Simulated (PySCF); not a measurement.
The numbers are results of PBE-D3(BJ)/def2-TZVP // PBE0-D3(BJ)/def2-SVP in PySCF 2.14.0, not measurements. Gas-phase values, no solvent. One relaxed conformer stands for a flexible species; it need not be the lowest. Excitations are Tamm–Dancoff values on a coarser integration grid. The basis has no diffuse functions, so Rydberg states are missing or too high.

Reference species (SMILES): `C[O][Ga]([O]C)[O]C` (neutral, multiplicity 1).

```
Quantity                  Result
----------------------  --------
S1–T1 gap (TDA)          0.26 eV
T1 excitation (TDA)      4.41 eV
S1 oscillator strength     0.000
HOMO                    -6.24 eV
```

After one change: the S1–T1 gap (TDA) drops by 0.07 eV; the T1 excitation (TDA) rises by 0.39 eV; the S1 oscillator strength hardly moves; the HOMO goes up by 0.39 eV.

Name the change that produced these shifts. The new species is one of these.
A. `C[CH2][Ga]([CH2]C)[CH2]C`
B. `C[CH2][Ga]([O]C)[O]C`
C. `C[CH2][Ga]([CH2]C)[O]C`

B, `C[CH2][Ga]([O]C)[O]C`
